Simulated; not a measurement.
Rn0.75+, 85.25 electrons, occupied as [Xe] 4f14 5d9.25 6s2 6p6 (fractional occupations, a model configuration). Method: Dirac Kohn-Sham, PBEsol, spin-unpolarised, spherical densities, finite nucleus; open shells are shared between the two j in proportion to 2j + 1; Fermi nuclear charge, rms radius 5.6915 fm; computed with a radial shooting solver on a logarithmic mesh with Libxc functionals.

Normalised radial functions P(r) = r R(r) (large component), r in bohr:

```
   r/bohr * 6p1/2 (the largest magnitude, 0.785, reaches the edge; | marks zero)
0.0005857                             *
0.0007938                             *
 0.001067                             *
 0.001446                             *
  0.00196                             *
 0.002636                             |*
 0.003572                             |*
 0.004841                             |*
 0.006508                             | *
 0.008821                             | *
  0.01195                             |  *
   0.0162                             |   *
  0.02178                             |   *
  0.02952                             |    *
  0.04001                             |   *
  0.05379                             |*
   0.0729                          *  |
   0.0988                       *     |
   0.1328                        *    |
     0.18                             |*
    0.244                             |       *
    0.328                             |      *
   0.4446                         *   |
   0.6025               *             |
     0.81                    *        |
    1.098                             |        *
    1.488                             |                       *
        2                             |                          *
    2.711                             |                  *
    3.674                             |        *
     4.94                             |  *
    6.695                             *
```

6p1/2: eigenvalue -17.797 eV, 4 radial nodes at r = 0.0585, 0.173, 0.407, 0.961 bohr, <r> = 2.11 bohr, 90 % of the charge inside 3.09 bohr.

The run behind this took 0.22 s of wall time on one thread (processor not recorded).
